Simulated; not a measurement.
Th III, configuration [Rn] 5f1 6d1. Method: scalar-relativistic Kohn-Sham, LDA (Slater exchange, Perdew-Wang correlation), spin-polarised, spherical densities, finite nucleus; open shells are filled with parallel spins first (spin-orbit coupling, left out, can overturn this in heavy ions); Fermi nuclear charge, rms radius 5.7848 fm; computed with a radial shooting solver on a logarithmic mesh with Libxc functionals.

Radial electron density D(r) = 4 pi r^2 rho(r):

r (bohr),D(r) (e/bohr),spin D(r)
0.0005565,8.718,-0.0000163
0.0007603,13.51,-0.0000251
0.001047,20.84,-0.0000384
0.00143,31.16,-0.0000566
0.00197,45.79,-0.0000818
0.002691,64.27,-0.000112
0.003677,85.93,-0.000147
0.005063,108.2,-0.000181
0.006917,124.3,-0.000214
0.009526,128.8,-0.000266
0.01301,121.1,-0.000387
0.01778,113.7,-0.000629
0.02448,126.7,-0.000783
0.03345,159.8,0.000207
0.04606,174.9,0.00449
0.06293,150.0,0.0126
0.08597,142.2,0.0220
0.1184,167.8,0.0368
0.1617,135.6,0.0819
0.2227,101.5,0.155
0.3043,119.5,0.136
0.4157,80.54,0.00986
0.5725,41.05,0.103
0.7821,32.66,0.465
1.077,17.42,0.653
1.471,9.683,0.691
2.01,5.618,0.731
2.768,1.844,0.552
3.782,0.3640,0.231
5.208,0.04457,0.0409
7.115,0.002544,0.00252

D(r) has 4 maxima, at r = 0.00901, 0.0436, 0.122, 0.302 bohr, and minima at 0.0179, 0.0775, 0.216 bohr, inside which lie 1.85, 10.91, 30.06 electrons.

The calculation behind this took 0.19 s of wall time on one thread (processor not recorded).
